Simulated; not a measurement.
Reactions of CH5Cl2NSi, SMILES `NC[SiH](Cl)Cl`.

Calculated with an electronic-structure code (gas phase, PBE0-D4/def2-TZVP geometries, no zero-point term in ΔE). CBS: MP2 limit from def2 TZ/QZ plus the TZ coupled-cluster correction, frozen cores. This one scheme is used for every species, atoms too. Functionals use def2-TZVPP. No spin–orbit coupling; open shells (•) take unrestricted orbitals. Spin–orbit coupling would lower the free atoms: a little for C, Cl, Si. def2 core potentials past Kr. For I outer-core shells are correlated without core-valence functions, so the limit isn't a true one: a few kJ/mol of doubt a bond, and 10 to 20 or more in all where bonds break to atoms. One conformer a species, not always the lowest.

```json
{"reaction": "`NC[SiH](Cl)Cl` + HI → `NC[SiH](Cl)I` + HCl", "ωB97M-V (kJ/mol)": "20", "CCSD(T)/CBS(def2) (kJ/mol)": "13"}
{"reaction": "`NC[SiH](Cl)Cl` → `Cl[Si]Cl` + CH₃NH₂", "ωB97M-V (kJ/mol)": "139", "CCSD(T)/CBS(def2) (kJ/mol)": "147"}
{"reaction": "`NC[SiH](Cl)Cl` + `OC(F)(F)F` → `FC(F)(F)O[SiH](Cl)Cl` + CH₃NH₂", "ωB97M-V (kJ/mol)": "-89", "CCSD(T)/CBS(def2) (kJ/mol)": "-91"}
{"reaction": "`NC[SiH](Cl)Cl` → C• + 2 Cl• + 5 H• + N• + Si•", "ωB97M-V (kJ/mol)": "3472", "CCSD(T)/CBS(def2) (kJ/mol)": "3452"}
{"reaction": "`NC[SiH](Cl)Cl` + H₂ → `NC[SiH2]Cl` + HCl", "ωB97M-V (kJ/mol)": "85", "CCSD(T)/CBS(def2) (kJ/mol)": "83"}
{"reaction": "`NC[SiH](Cl)Cl` → `[CH2]` (triplet) + `N[SiH](Cl)Cl`", "ωB97M-V (kJ/mol)": "331", "CCSD(T)/CBS(def2) (kJ/mol)": "326"}
{"reaction": "`NC[SiH](Cl)Cl` + `C=C[SiH2]S` → `C=C[SiH2]S[SiH](Cl)Cl` + CH₃NH₂", "ωB97M-V (kJ/mol)": "-69", "CCSD(T)/CBS(def2) (kJ/mol)": "-72"}
{"reaction": "`NC[SiH](Cl)Cl` + H₂O → `O[SiH](Cl)Cl` + CH₃NH₂", "ωB97M-V (kJ/mol)": "-109", "CCSD(T)/CBS(def2) (kJ/mol)": "-107"}
{"reaction": "`NC[SiH](Cl)Cl` + H₂S → `S[SiH](Cl)Cl` + CH₃NH₂", "ωB97M-V (kJ/mol)": "-56", "CCSD(T)/CBS(def2) (kJ/mol)": "-59"}
{"reaction": "`NC[SiH](Cl)Cl` + `S[SiH2]Cl` → `Cl[SiH2]S[SiH](Cl)Cl` + CH₃NH₂", "ωB97M-V (kJ/mol)": "-60", "CCSD(T)/CBS(def2) (kJ/mol)": "-64"}
```

Largest T1 diagnostic: 0.013, for `Cl[Si]Cl`.

Wall-clock times of runs on species here (2 to 13 atoms): PBE0-D4/def2-TZVPP single point (20 runs), 0.05 to 8.5 s each on 2 to 4 threads, plus one NVIDIA H100 GPU for 3 of the runs; wB97M-V/def2-TZVPP single point (20 runs), 0.15 to 18 s each on 2 to 4 threads, plus one NVIDIA H100 GPU for 3 of the runs; CCSD(T)/def2-TZVPP single point (20 runs), 0.1 s to 4.9 min each on 2 to 4 threads, plus one NVIDIA H100 GPU for 5 of the runs; PBE0-D4/def2-TZVP vibrational analysis (15 runs), 0.15 s to 3.6 min each on 2 to 4 threads. They ran on various AMD EPYC, Arm Neoverse and Intel Xeon processors (where recorded). Some hosts and some GPUs were shared, and the program was a development build.
